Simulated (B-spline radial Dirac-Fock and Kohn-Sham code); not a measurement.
# X-ray scattering factor of No³⁺

System: the No³⁺ ion, configuration [Rn] 5f12 7s1 (not the ground configuration).

Input file task.json (cfg lists n, l and occupation; rrms is the nuclear radius in fm):

```json
{"items": [{
  "Z": 102,
  "q": 3,
  "cfg": [[1, 0, 2], [2, 0, 2], [2, 1, 6], [3, 0, 2], [3, 1, 6], [3, 2, 10], [4, 0, 2], [4, 1, 6], [4, 2, 10], [4, 3, 14], [5, 0, 2], [5, 1, 6], [5, 2, 10], [5, 3, 12], [6, 0, 2], [6, 1, 6], [7, 0, 1]],
  "A": 259,
  "rrms": 5.8989,
  "do": ["scatter"],
  "s": [0.0, 0.05, 0.06, 0.07, 0.09, 0.12, 0.15, 0.19, 0.24, 0.3, 0.37, 0.47, 0.59, 0.74, 0.93, 1.17, 1.48, 1.86, 2.33, 2.93, 3.69, 4.64, 5.84],
  "pz": [0, 0.1, 0.2, 0.3, 0.4, 0.5, 0.6, 0.8, 1.0, 1.2, 1.4, 1.6, 1.8, 2.0, 2.5, 3.0, 4.0, 5.0, 7.0, 10.0, 15.0, 20.0, 30.0, 40.0, 60.0, 100.0],
  "hv_scatter": [1000, 5000, 10000, 20000, 30000, 50000, 100000, 200000]
}]}
```

Run with: `python xray_run.py task.json out`

Model: Dirac-Fock densities. Program: a radial B-spline solver. f₀ is the Fourier transform of the spherical electron density, S the Waller-Hartree incoherent function, and s = sin θ/λ. The electron scattering factor follows from the Mott-Bethe formula f_e = 0.023934 Å⁻¹·(Z − f₀)/s².

| s (Å⁻¹) | f₀ | S | f_e (Å) |
| --- | --- | --- | --- |
| 0 | 99.000 | 0.000 | – |
| 0.05 | 98.047 | 1.090 | 37.845 |
| 0.06 | 97.640 | 1.530 | 28.985 |
| 0.07 | 97.169 | 2.024 | 23.596 |
| 0.09 | 96.051 | 3.132 | 17.579 |
| 0.12 | 94.001 | 4.971 | 13.295 |
| 0.15 | 91.615 | 6.881 | 11.047 |
| 0.19 | 88.099 | 9.389 | 9.216 |
| 0.24 | 83.450 | 12.346 | 7.708 |
| 0.3 | 77.850 | 15.619 | 6.422 |
| 0.37 | 71.664 | 19.199 | 5.304 |
| 0.47 | 63.916 | 23.983 | 4.126 |
| 0.59 | 56.407 | 29.114 | 3.135 |
| 0.74 | 49.169 | 34.843 | 2.309 |
| 0.93 | 42.256 | 41.233 | 1.653 |
| 1.17 | 35.718 | 48.146 | 1.159 |
| 1.48 | 29.235 | 55.280 | 0.795 |
| 1.86 | 23.001 | 61.459 | 0.547 |
| 2.33 | 17.669 | 67.257 | 0.372 |
| 2.93 | 14.030 | 73.412 | 0.245 |
| 3.69 | 11.479 | 79.352 | 0.159 |
| 4.64 | 8.778 | 84.168 | 0.104 |
| 5.84 | 6.329 | 88.041 | 0.067 |

f₀ starts at the number of electrons, 99, and has fallen to half at s ≈ 0.73 Å⁻¹. The sum of ⟨r²⟩ over the electrons is 52.86 bohr². For an ion f_e diverges as s goes to zero, because of the net charge.

Values without a named source are computed, but for edge energies of neutral atoms, which are taken from tables.
